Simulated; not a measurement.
Someone proposes this structure and relaxes it. Cl5Si2 (intended: SMILES Cl[Si](Cl)[Si](Cl)(Cl)Cl), positions of Si4 and Cl6 exchanged.

```xyz
7

Cl     1.9331    -1.9074    -0.7668
Si     1.3393     0.0181    -0.5274
Cl     2.5548     0.8410     0.8772
Si    -1.3129     2.1434     0.2833
Cl    -1.6649    -0.7855     1.6595
Cl    -0.9018     0.1746     0.0404
Cl    -1.9475    -0.4843    -1.5662
```
Charge 0, spin multiplicity 2.

Method: B3LYP (VWN5)/def2-TZVP, unrestricted as run.

After 94 energy evaluations the energy has fallen by 237.7 kcal/mol and it ends as separated Cl3Si + Cl2Si (closest contact Cl3···Si4 3.8 Å). Against the start: No longer counted as bonds: Si2–Cl6 (2.32 → 5.89 Å), Cl5–Cl6 (2.03 → 3.26 Å), Cl6–Cl7 (2.03 → 5.39 Å). Newly counted as bonds: Si2–Cl7 (3.48 → 2.06 Å), Si4–Cl5 (3.26 → 2.10 Å). The end point (C1): very flat minimum (lowest mode 2 cm⁻¹; its symmetry is not resolved).

Final geometry:
```xyz
7

Cl     2.2724    -2.4839    -0.2413
Si     1.9465    -0.8221    -1.4116
Cl     1.7142     0.8377    -0.1988
Si    -1.4141     1.5905     1.9049
Cl    -2.0953    -0.3852     2.0832
Cl    -2.6729     2.3481     0.4083
Cl     0.2493    -1.0853    -2.5447
```

Another start of this set ends 29.2 kcal/mol lower at this level (the intended structure, SMILES Cl[Si](Cl)[Si](Cl)(Cl)Cl; Cs). At the end point <S²> = 0.75. On the way the run lingered on a plateau 58.8 kcal/mol above its end. Which piece holds the spin is not read from the run. Distances between the pieces and their soft modes are only loosely converged. Bonds are judged by distance (1.2 times the sum of covalent radii, 1.32 for bridging hydrogen, 1.5 where pieces are held stiffly; atoms across a flat four-ring of two O, N, S or halogen bridges, and doubly bridged s-block atoms, are not joined).
